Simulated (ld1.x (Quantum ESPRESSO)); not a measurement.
# Building the PAW potential for osmium (PBE, scalar-relativistic).

Os (Z = 76), PAW, made with ld1.x (Quantum ESPRESSO) 7.5 (PBE, scalar-relativistic). Core [Kr] 4d10, reference 4f14 5s2 5p6 5d6 6s2 6p0. Waves: 5s (bound): rcut 1.45, rcutus 1.80 bohr; 6s (bound): rcut 1.45, rcutus 1.80 bohr; 5p (bound): rcut 1.75, rcutus 1.85 bohr; 6p (bound, empty): rcut 1.75, rcutus 1.85 bohr; 5d (bound): rcut 1.55, rcutus 2.10 bohr; 5d channel at 1.65 Ry: rcut 1.55, rcutus 2.10 bohr; 4f (bound): rcut 0.85, rcutus 1.10 bohr; 4f channel at -2.6 Ry: rcut 0.85, rcutus 1.10 bohr. Local part: all-electron potential smoothed inside 1.00 bohr (lloc = -1). Core correction: Bessel-smoothed model core, default radius (core density twice the valence density). Augmentation charge: PSQ, radius 0.85 bohr.

All-electron outer shells of the reference configuration (PBE, scalar-relativistic, ld1.x):

| shell | level (eV) | outermost node (bohr) | outermost maximum (bohr) |
| --- | --- | --- | --- |
| 4p | -471.68 | 0.23 | 0.42 |
| 4d | -272.86 | 0.21 | 0.44 |
| 5s | -91.55 | 0.51 | 0.91 |
| 4f | -51.98 | – | 0.40 |
| 5p | -50.84 | 0.55 | 1.03 |
| 5d | -6.25 | 0.60 | 1.36 |
| 6s | -6.15 | 1.20 | 2.48 |
| 6p | -1.27 | 1.44 | 3.56 |

(1) Does the potential have ghost states?

(2) Is the overlap operator S = 1 + Σ q|β⟩⟨β| positive definite (Bessel basis up to 400 Ry)?

Answers

(1) Ghost state, extra bound levels that the all-electron valence spectrum of the same l lacks: s at -250.0 eV (p, d not tested). A true bound ghost makes a file unfit for plane-wave use.

(2) No: its lowest eigenvalue is -0.294, in the d channel, so the generalised eigenproblem breaks down once the basis is large enough.

Its largest configuration-test error is -8.7 meV (4f14 5s2 5p6 5d6 6s0 6p0). Test run stopped at test 3 of 7 (negative rho).

Its overlap operator is not positive definite in a basis up to 400 Ry (lowest eigenvalue p -0.22, d -0.29), so the file is unfit for use: the generalised eigenproblem breaks down once the basis is large enough, and its test numbers describe a broken file.

Run time: the run behind this took 2.8 s of wall time on one thread (processor not recorded).
